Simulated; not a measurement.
Reactions of GaGeH₅O (`[OH][GaH][GeH3]`).

Program: an electronic-structure code. Geometries: PBE0-D4/def2-TZVP. ΔE: electronic, gas phase. CCSD(T)/CBS is the MP2 limit (def2-TZVPP, def2-QZVPP) plus CCSD(T) − MP2 in def2-TZVPP, frozen cores. This one scheme is used for every species, atoms too. No spin–orbit coupling; open shells (•) take unrestricted orbitals. Spin–orbit coupling would lower the free atoms: a little for O; clearly for Ga, Ge. For Ga, Ge outer-core shells are correlated without core-valence functions, so the limit isn't a true one: a few kJ/mol of doubt a bond, and 10 to 20 or more in all where bonds break to atoms. Scalar relativity is left out up to krypton. One conformer a species, not always the lowest.

| reaction | HF/CBS(def2) (kcal/mol) | CCSD(T)/CBS(def2) (kcal/mol) |
| --- | --- | --- |
| `[OH][GaH][GeH3]` + `OBC(F)Cl` → `O[BH][GaH][GeH3]` + `OC(F)Cl` | 31.7 | 32.7 |
| `[OH][GaH][GeH3]` + `F[Si](F)(F)[SiH2]Cl` → `[OH][GaH][Si](F)(F)F` + `Cl[SiH2][GeH3]` | 1.4 | 0.9 |
| `[OH][GaH][GeH3]` → Ga• + Ge• + 5 H• + O• | 371.2 | 530.9 |
| `[OH][GaH][GeH3]` + `C=C` → `C=[CH][GaH][GeH3]` + H₂O | 19.5 | 15.5 |
| `[OH][GaH][GeH3]` + `N[SiH](F)Cl` → `F[SiH](Cl)[NH][GeH3]` + `[OH][GaH2]` | 3.7 | 7.2 |
| `[OH][GaH][GeH3]` + `BO` → `O[BH][GaH][GeH3]` + H₂O | 25.4 | 21.1 |
| `[OH][GaH][GeH3]` + `CNCOC` → `CN[CH2][GeH3]` + `C[O][GaH][OH]` | -10.9 | -11.1 |
| `[OH][GaH][GeH3]` + HCl → `[OH][GaH][Cl]` + GeH₄ | -27.7 | -20.9 |
| `[OH][GaH][GeH3]` + H₂S → `[OH][GaH][SH]` + GeH₄ | -16.4 | -13.5 |
| `[OH][GaH][GeH3]` + `[CH3][AlH2]` → `[OH][GaH][CH2][AlH2]` + GeH₄ | 5.6 | 4.6 |

Largest T1 diagnostic: 0.015, for `[OH][GaH2]`.

Wall times of runs on species here (2 to 14 atoms): PBE0-D4/def2-TZVPP single point (24 runs), 0.2 to 13 s each on 2 to 4 threads; PBE0-D4/def2-TZVP vibrational analysis (21 runs), 0.8 s to 5.5 min each on 2 to 4 threads, plus one NVIDIA H100 GPU for one of the runs. They ran on various AMD EPYC, Arm Neoverse and Intel Xeon processors (where recorded). Some hosts and some GPUs were shared, and the program was a development build.
